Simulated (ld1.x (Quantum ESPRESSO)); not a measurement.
N (Z = 7): TM pseudisation with LDA (PZ), non-relativistic reference atom.

- Element: nitrogen
- Generator: ld1.x (Quantum ESPRESSO) 7.5
- Type: norm-conserving Troullier–Martins (Kleinman–Bylander form)
- Functional: LDA (PZ)
- Relativity: non-relativistic
- Frozen core: [He]
- Valence charge: 5
- Reference configuration: 2s2 2p3
- Partial waves: 2s (bound): rc 0.75 bohr; 2p (bound): rc 1.05 bohr; 3d channel at 0.15 Ry: rc 1.58 bohr
- Local potential: all-electron potential smoothed inside 0.75 bohr (lloc = -1)
- Core correction: none

What the tests gave:

```
Cutoffs needed           : 110 Ry and 230 Ry (the cutoffs (Ry, on a coarse ladder) from which the occupation-weighted sum of valence levels, in a spherical-Bessel basis at the reference potential, stays within 10 and 1 mRy of its value at 400 Ry)
Ghost test               : no extra level below or beside the all-electron valence levels (s, p, d, f tested) (spherical-Bessel basis up to 400 Ry, 20 bohr box)
Largest excitation error : +751 meV (all-electron minus pseudo) for 2s1 2p0, out of 7 test configurations
```

Generation and tests took about 1.9 s on one core of a shared server CPU.
